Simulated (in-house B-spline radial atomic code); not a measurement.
RPA and G0W0 on PBE: At²⁺

Configuration [Xe] 4f14 5d10 6s2 6p3, highest spin, mean-field start PBE. Computed with an all-electron radial atomic-structure program (B-spline basis): all electrons, scalar-relativistic (spin-free one-electron X2C), finite nucleus, each spin shell either full or empty, empty states to l = 9 with an (l + 1/2)⁻⁴ tail; G0W0 by contour deformation at full frequency.

Without the two-electron picture change, the correlation of inner shells comes somewhat too large for so heavy an element.

Spin-orbit coupling, left out, splits p levels strongly here.

Command:
```bash
python run_gw.py task.json out
```
Settings (radii: box in bohr, nucleus in fm):
```
Z                        85
electrons                83
configuration            [Xe] 4f14 5d10 6s2 6p3
hamiltonian              x2c
method                   pbe,pbe
lmax                     9
rms_radius               5.53912
spin_polarised           True
box_radius               17.55
intervals                68
```

Run time, properties included: 15 s on 1 thread of Arm Neoverse N1 (shared host).

Energies (hartree):

| term | value |
| --- | --- |
| mean-field total | -22872.92505 |
| Hartree-Fock functional on these orbitals | -22866.40069 |
| direct second order | -8.5073 |
| second-order exchange | 2.102 |
| SOSEX correction | 1.9812 |

Problem. What is the RPA correlation energy, and what remains with SOSEX?

Solution. RPA gives -7.4778 hartree (-2.45 eV per electron); RPA + SOSEX gives -5.4966, and the second-order doubles -6.4053 hartree (no singles). RPA lacks exchange-type terms and so overcorrelates at short range.

Quasi-particle levels (eV):

```tsv
level	occupied	mean field	Σx - vxc	Σc	QP weight	G0W0
6p up	yes	-24.075	-4.45	?	?	?
6s down	yes	-35.82	-2.83	-2.20	0.918	-40.85
6p down	no	-21.710	6.01	-2.55	0.928	-18.242
```

G0W0 = mean field + (Σx - vxc) + Σc, with Σc (partial-wave tail included) taken at the quasi-particle energy. Only the outer levels were computed. Levels of low weight are left out.

Problem. Where does G0W0 put 6p up?

Solution. At -29.012 eV, with Σc = -0.49 eV and a quasi-particle weight of 0.927. The tabulated removal energy is 26.58 ± 0.05 eV (NIST, semi-empirical); the calculation leaves out spin-orbit coupling, Breit and QED terms, and what these don't explain is the method's own error.
